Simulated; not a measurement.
Computed with an electronic-structure code on PBE0-D4/def2-TZVP structures; ΔE is electronic, products minus reactants. CBS: MP2 limit from def2 TZ/QZ plus the TZ coupled-cluster correction, frozen cores. This one scheme is used for every species. Functionals use def2-TZVPP. One conformer a species, not always the lowest.

Reaction (formal hydrolysis of a C–Si bond): `C[SiH2]C1=C(F)C1` + H₂O → `OC1=C(F)C1` + `C[SiH3]`

`C[SiH2]C1=C(F)C1`:

```xyz
13

C    -2.126   -0.458    0.559
Si   -0.926    0.531   -0.471
C     0.805    0.054   -0.094
C     1.760   -0.587    0.483
F     2.090   -1.501    1.360
C     2.312    0.352   -0.465
H    -2.018   -1.526    0.359
H    -1.952   -0.290    1.623
H    -3.156   -0.171    0.332
H    -1.070    1.989   -0.208
H    -1.159    0.309   -1.925
H     2.685    0.009   -1.431
H     2.753    1.289   -0.123
```

H₂O:

Z-matrix (Å, degrees):
```
O
H 1 0.960
H 1 0.960 2 105.1
```

`OC1=C(F)C1`:

Cartesian coordinates in Å:
```
O 0.953 -1.531 0.387
C 0.231 -0.431 0.201
C -0.578 0.515 0.509
F -1.363 1.118 1.374
C -0.063 0.578 -0.882
H 0.820 -1.849 1.286
H -0.704 0.290 -1.721
H 0.704 1.310 -1.154
```

`C[SiH3]`:

```xyz
8

C    -0.113    0.737   -0.647
Si    0.101   -0.659    0.579
H     0.582    0.630   -1.482
H     0.073    1.702   -0.172
H    -1.128    0.747   -1.050
H    -0.150   -1.974   -0.071
H    -0.849   -0.513    1.715
H     1.484   -0.669    1.128
```

```json
{"level": "revPBE-D4", "ΔE (kcal/mol)": "24.4", "difference from CCSD(T)/CBS": "-4.7"}
{"level": "B2PLYP", "ΔE (kcal/mol)": "26.1", "difference from CCSD(T)/CBS": "-3.0"}
{"level": "revPBE", "ΔE (kcal/mol)": "22.9", "difference from CCSD(T)/CBS": "-6.2"}
{"level": "r2SCANh", "ΔE (kcal/mol)": "25.5", "difference from CCSD(T)/CBS": "-3.6"}
{"level": "LC-ωPBE", "ΔE (kcal/mol)": "24.1", "difference from CCSD(T)/CBS": "-5.0"}
{"level": "CCSD/def2-SVP", "ΔE (kcal/mol)": "21.0", "difference from CCSD(T)/CBS": "-8.1"}
{"level": "CCSD(T)/def2-SVP", "ΔE (kcal/mol)": "20.9", "difference from CCSD(T)/CBS": "-8.2"}
{"level": "SCS-MP2/def2-TZVPP", "ΔE (kcal/mol)": "28.1", "difference from CCSD(T)/CBS": "-1.0"}
{"level": "CCSD/def2-TZVPP", "ΔE (kcal/mol)": "27.2", "difference from CCSD(T)/CBS": "-1.9"}
{"level": "HF/def2-QZVPP", "ΔE (kcal/mol)": "25.1", "difference from CCSD(T)/CBS": "-4.0"}
{"level": "CCSD(T)/CBS", "ΔE (kcal/mol)": "29.1", "difference from CCSD(T)/CBS": "0"}
```

Largest T1 diagnostic among the species: 0.012.

At CCSD(T), def2-SVP lies −8.2 kcal/mol from the extrapolated value and def2-TZVPP −1.6 kcal/mol. From BLYP to BHLYP (50 % exact exchange), in def2-TZVPP and without D4, ΔE moves by +1.9 kcal/mol. Leaving LDA and LC-ωPBE aside and taking each functional with its dispersion term where it has one, the values, not all of them listed here, spread over 2.7 kcal/mol, from PBE-D4 to BHLYP-D4. LDA lies −1.5 kcal/mol from PBE without D4.

CCSD(T)/CBS has its own doubt, a few kJ/mol and more with outer-core shells, so smaller differences from it don't rank the levels.

Wall-clock times of runs on species here (3 to 13 atoms): revPBE-D4/def2-TZVPP single point (4 runs), 0.2 to 2.7 s each; BHLYP-D4/def2-TZVPP single point (4 runs), 0.25 to 4.4 s each; PBE-D4/def2-TZVPP single point (4 runs), 0.25 to 3.4 s each; LC-wPBE/def2-TZVPP single point (3 runs), 0.75 to 3.4 s each; MP2/def2-QZVPP single point (2 runs), 18 to 37 s each; PBE0-D4/def2-TZVP vibrational analysis (4 runs), 0.8 s to 4 min each. They ran on 2 to 4 threads of Arm Neoverse V2 or Intel Xeon Platinum 8259CL (where recorded). Some hosts were shared, so the times are rough. The program was a development build.
